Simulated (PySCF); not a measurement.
# [Nd(Cp)H2]− at several levels of theory

Computed with PySCF 2.14.0 (density fitting, no spin-orbit coupling) at the geometry relaxed with PBE0:

```xyz
13
[Nd(Cp)H2]− (singlet in the valence; each metal's 4f electrons, 4 of them, lie in its core potential, out of spins and levels)
Nd   -0.0002    0.0013   -0.9761
C     1.1638    0.3105    1.7634
C     0.0631    1.2007    1.7599
C    -1.1251    0.4302    1.7644
C    -0.7586   -0.9349    1.7644
C     0.6564   -1.0089    1.7633
H     2.2189    0.5905    1.7648
H     0.1207    2.2917    1.7848
H    -2.1455    0.8184    1.7685
H    -1.4488   -1.7813    1.7814
H     1.2542   -1.9231    1.7820
H     2.0062    0.0028   -2.2296
H    -2.0050    0.0022   -2.2326
```

```tsv
level	basis	state	HOMO (eV)	gap (eV)	charge on Nd1 (e)	population of f-type functions on Nd1 (polarisation alone where 4f lies in the core)	dipole about the centre of mass (D)	largest force component (eV/Å)
PBE0	Nd lcecp-0-SVP with ECP50, C def2-SVP, H def2-SVP	singlet	–	–	0.18	0.01	4.41	0.01
BLYP	the same	singlet	–	–	-0.01	0.01	4.54	0.53
PBE0	Nd lcecp-0-TZVP with ECP50, C def2-TZVP, H def2-TZVP	singlet	–	–	0.57	0.02	4.29	0.33
```

In the lcecp rows the 4f levels are missing from HOMO and gap, and the state counts the valence alone.

Charges are Mulliken's, which hang on the basis. The relaxation used the grid (50, 194), these runs (75, 302) or, all-electron (x2c bases, spin-free X2C Hamiltonian), (99, 590).

Task: What does wB97X with Nd lcecp-0-SVP with ECP50, C def2-SVP, H def2-SVP give here?

Result: state singlet, charge on Nd1 (e) 0.17, population of f-type functions on Nd1 (polarisation alone where 4f lies in the core) 0.01, dipole about the centre of mass (D) 4.39, largest force component (eV/Å) 0.15. Time: 23 s on 4 threads of Intel(R) Xeon(R) Processor @ 2.50GHz (Skylake/Cascade Lake), with other jobs on the host, from an already converged density.

No frequency check is given that shows the relaxed geometry to be a minimum. An lcecp potential fixes the number of 4f electrons, so in runs with it no electron can move into or out of that shell; real Nd(II) is rare or takes another configuration.
